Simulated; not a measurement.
Relaxation of Ge3H4 (drawn as [GeH]1=[GeH][GeH2]1). Method: PBE/def2-TZVP, restricted.

Input:
```yaml
crystal:
  periodic: [false, false, false]
  atoms:
    - { symbol: Ge, position_ang: [1.1019, -0.9861, -0.2077] }
    - { symbol: Ge, position_ang: [-1.1855, -0.2696, -0.0273] }
    - { symbol: Ge, position_ang: [0.7552, 1.2115, 0.0444] }
    - { symbol: H, position_ang: [2.1384, -2.0481, -0.0241] }
    - { symbol: H, position_ang: [-2.0759, -0.1126, -1.2725] }
    - { symbol: H, position_ang: [-1.9495, -0.4049, 1.3132] }
    - { symbol: H, position_ang: [1.2154, 2.6098, 0.174] }
basis:
  gaussian: { orbitals: def2-TZVP }
hamiltonian:
  xc: pbe
magnetization:
  spin_polarized: false
relax:
  f_tol: 0.004
  max_steps: 150
  escape_saddle: false
```

Output:

```
[...]
integrals: 0.11 GiB planned
1250 factors; their error is unknown
mean field: 0.66 GiB planned
mean field evaluation 1: about -169590.3742 eV, gradient 4.0e1 eV
mean field evaluation 2: about -169590.7062 eV, gradient 4.3e1 eV
mean field evaluation 4: about -169592.2904 eV, gradient 6.8e0 eV
mean field evaluation 8: about -169592.4346 eV, gradient 8.2e-2 eV
mean field evaluation 16: about -169592.4346 eV, gradient 4.2e-5 eV
mean field -169592.43463862 eV, -6232.4070190884 hartree, gradient 4.2e-5 eV, S^2 0.000000; 0 other end points of the search recorded, 0 dependent functions left out
the calculation of the forces begins
reference -169592.43467812 eV, -6232.4070205400 hartree; 50, 50 occupied and 118, 118 virtual orbitals, 1250 factors
relax step   1: F+E_penalty+E_count = -169592.43463862 eV  Δ(F+E_penalty+E_count) = +0.000e0 eV  max|allowed force component| = 1.260e0 eV/Å  Δτ_max = 0.0000 Å  (27 SCF iters, accepted)
these checks for a lower state are left out or cut short: starts, cluster_reference, orbital_swaps, neighbouring_geometries, increment
integrals: 0.11 GiB planned
1250 factors; their error is unknown
mean field: 0.66 GiB planned
mean field -169592.58928844 eV, -6232.4127023644 hartree, gradient 2.1e-5 eV, S^2 0.000000; 0 other end points of the search recorded, 0 dependent functions left out
the calculation of the forces begins
reference -169592.58932817 eV, -6232.4127038246 hartree; 50, 50 occupied and 118, 118 virtual orbitals, 1250 factors
relax step   2: F+E_penalty+E_count = -169592.58928844 eV  Δ(F+E_penalty+E_count) = -1.546e-1 eV  max|allowed force component| = 3.926e-1 eV/Å  Δτ_max = 0.1985 Å  (31 SCF iters, accepted)
these checks for a lower state are left out or cut short: starts, cluster_reference, orbital_swaps, neighbouring_geometries, increment
integrals: 0.11 GiB planned
1250 factors; their error is unknown
mean field: 0.66 GiB planned
mean field -169592.60816823 eV, -6232.4133961839 hartree, gradient 4.7e-5 eV, S^2 0.000000; 0 other end points of the search recorded, 0 dependent functions left out
the calculation of the forces begins
reference -169592.60820815 eV, -6232.4133976511 hartree; 50, 50 occupied and 118, 118 virtual orbitals, 1250 factors
relax step   3: F+E_penalty+E_count = -169592.60816823 eV  Δ(F+E_penalty+E_count) = -1.888e-2 eV  max|allowed force component| = 1.224e-1 eV/Å  Δτ_max = 0.0429 Å  (27 SCF iters, accepted)
these checks for a lower state are left out or cut short: starts, cluster_reference, orbital_swaps, neighbouring_geometries, increment
integrals: 0.11 GiB planned
1250 factors; their error is unknown
mean field: 0.66 GiB planned
mean field evaluation 32: about -169592.6372 eV, gradient 3.8e-2 eV
mean field -169592.63716791 eV, -6232.4144619024 hartree, gradient 3.7e-5 eV, S^2 0.000000; 0 other end points of the search recorded, 0 dependent functions left out
the calculation of the forces begins
reference -169592.63720754 eV, -6232.4144633587 hartree; 50, 50 occupied and 118, 118 virtual orbitals, 1250 factors
relax step   4: F+E_penalty+E_count = -169592.63716791 eV  Δ(F+E_penalty+E_count) = -2.900e-2 eV  max|allowed force component| = 1.568e-1 eV/Å  Δτ_max = 0.2000 Å  (32 SCF iters, accepted)
these checks for a lower state are left out or cut short: starts, cluster_reference, orbital_swaps, neighbouring_geometries, increment
integrals: 0.11 GiB planned
1250 factors; their error is unknown
mean field: 0.66 GiB planned
mean field -169592.64301590 eV, -6232.4146768123 hartree, gradient 4.2e-5 eV, S^2 0.000000; 0 other end points of the search recorded, 0 dependent functions left out
the calculation of the forces begins
reference -169592.64305564 eV, -6232.4146782725 hartree; 50, 50 occupied and 118, 118 virtual orbitals, 1250 factors
relax step   5: F+E_penalty+E_count = -169592.64301590 eV  Δ(F+E_penalty+E_count) = -5.848e-3 eV  max|allowed force component| = 5.240e-2 eV/Å  Δτ_max = 0.0378 Å  (29 SCF iters, accepted)
these checks for a lower state are left out or cut short: starts, cluster_reference, orbital_swaps, neighbouring_geometries, increment
integrals: 0.11 GiB planned
1250 factors; their error is unknown
mean field: 0.66 GiB planned
mean field -169592.64494475 eV, -6232.4147476961 hartree, gradient 4.0e-5 eV, S^2 0.000000; 0 other end points of the search recorded, 0 dependent functions left out
the calculation of the forces begins
reference -169592.64498440 eV, -6232.4147491533 hartree; 50, 50 occupied and 118, 118 virtual orbitals, 1250 factors
relax step   6: F+E_penalty+E_count = -169592.64494475 eV  Δ(F+E_penalty+E_count) = -1.929e-3 eV  max|allowed force component| = 2.893e-2 eV/Å  Δτ_max = 0.0314 Å  (27 SCF iters, accepted)
these checks for a lower state are left out or cut short: starts, cluster_reference, orbital_swaps, neighbouring_geometries, increment
integrals: 0.11 GiB planned
1250 factors; their error is unknown
mean field: 0.66 GiB planned
mean field -169592.64519328 eV, -6232.4147568293 hartree, gradient 3.4e-5 eV, S^2 0.000000; 0 other end points of the search recorded, 0 dependent functions left out
the calculation of the forces begins
reference -169592.64523294 eV, -6232.4147582868 hartree; 50, 50 occupied and 118, 118 virtual orbitals, 1250 factors
relax step   7: F+E_penalty+E_count = -169592.64519328 eV  Δ(F+E_penalty+E_count) = -2.485e-4 eV  max|allowed force component| = 6.922e-3 eV/Å  Δτ_max = 0.0098 Å  (28 SCF iters, accepted)
these checks for a lower state are left out or cut short: starts, cluster_reference, orbital_swaps, neighbouring_geometries, increment
integrals: 0.11 GiB planned
1250 factors; their error is unknown
mean field: 0.66 GiB planned
mean field -169592.64521744 eV, -6232.4147577172 hartree, gradient 7.2e-5 eV, S^2 0.000000; 0 other end points of the search recorded, 0 dependent functions left out
the calculation of the forces begins
reference -169592.64525710 eV, -6232.4147591749 hartree; 50, 50 occupied and 118, 118 virtual orbitals, 1250 factors
relax step   8: F+E_penalty+E_count = -169592.64521744 eV  Δ(F+E_penalty+E_count) = -2.416e-5 eV  max|allowed force component| = 2.501e-3 eV/Å  Δτ_max = 0.0033 Å  (22 SCF iters, accepted)
integrals: 0.11 GiB planned
1250 factors; their error is unknown
mean field: 0.66 GiB planned
mean field evaluation 64: about -169592.6452 eV, gradient 2.4e-2 eV
mean field -169592.64521744 eV, -6232.4147577173 hartree, gradient 7.2e-5 eV, S^2 0.000000; 1 other end points of the search recorded, 0 dependent functions left out
the calculation of the forces begins
reference -169592.64525710 eV, -6232.4147591749 hartree; 50, 50 occupied and 118, 118 virtual orbitals, 1250 factors
Total energy: -169592.64525710 eV, -6232.4147591749 hartree
Atom 0 at     1.145110    -0.933041    -0.372519 Å, force     0.000340    -0.001608    -0.000704 eV/Å
Atom 1 at    -1.172994    -0.186408     0.000604 Å, force    -0.002067     0.002274     0.000436 eV/Å
Atom 2 at     0.812761     1.223343     0.286125 Å, force     0.001992    -0.001967     0.000209 eV/Å
Atom 3 at     2.090253    -2.134744    -0.047178 Å, force     0.000729     0.000429     0.000308 eV/Å
Atom 4 at    -2.078885    -0.328226    -1.255075 Å, force    -0.000289    -0.000743    -0.000735 eV/Å
Atom 5 at    -2.051022    -0.351661     1.274147 Å, force    -0.000707    -0.000887     0.000533 eV/Å
Atom 6 at     1.254778     2.710736     0.113897 Å, force     0.000003     0.002501    -0.000046 eV/Å
Dipole moment:     0.070284     0.025127     0.006397 e Å
```

Vibrations at the relaxed geometry, end of the output:

```
WARN: phonons: modes at or below zero, which the zero-point energy, F, S and C_V leave out: 1, the lowest at -47.12 cm⁻¹ …
Total energy: -169592.64524211 eV, -6232.4147586238 hartree
Atom 0 at     1.145110    -0.933041    -0.372519 Å, force     0.000415    -0.001527    -0.000800 eV/Å
Atom 1 at    -1.172994    -0.186408     0.000604 Å, force    -0.002120     0.002187     0.000661 eV/Å
Atom 2 at     0.812761     1.223343     0.286125 Å, force     0.001905    -0.002037     0.000136 eV/Å
Atom 3 at     2.090253    -2.134744    -0.047178 Å, force     0.000754     0.000417     0.000358 eV/Å
Atom 4 at    -2.078886    -0.328226    -1.255075 Å, force    -0.000290    -0.000688    -0.000809 eV/Å
Atom 5 at    -2.051023    -0.351661     1.274147 Å, force    -0.000706    -0.000844     0.000483 eV/Å
Atom 6 at     1.254778     2.710736     0.113897 Å, force     0.000043     0.002492    -0.000030 eV/Å
Dipole moment:     0.070285     0.025132     0.006398 e Å
Vibrations: -47.12 219.33 241.56 249.44 261.32 369.90 419.54 453.58 567.11 576.22 842.61 1959.86 1966.51 2017.96 2032.67 cm⁻¹, zero-point energy 0.754916 eV
```

Outcome: the intended bonds are there; first-order saddle, 47i cm⁻¹. Following the imaginary modes down leads 36.67 kJ/mol lower, to a minimum (formed Ge–H (bonds: 3 Ge–Ge, 5 Ge–H); C1). Another start of this set ends 39.29 kJ/mol lower than that end (bonds 3 Ge–Ge, 6 Ge–H; C1). Bonds are judged by distance (1.2 times the sum of covalent radii, 1.32 for bridging hydrogen, 1.5 where pieces are held stiffly; atoms across a flat four-ring of two O, N, S or halogen bridges, and doubly bridged s-block atoms, are not joined).
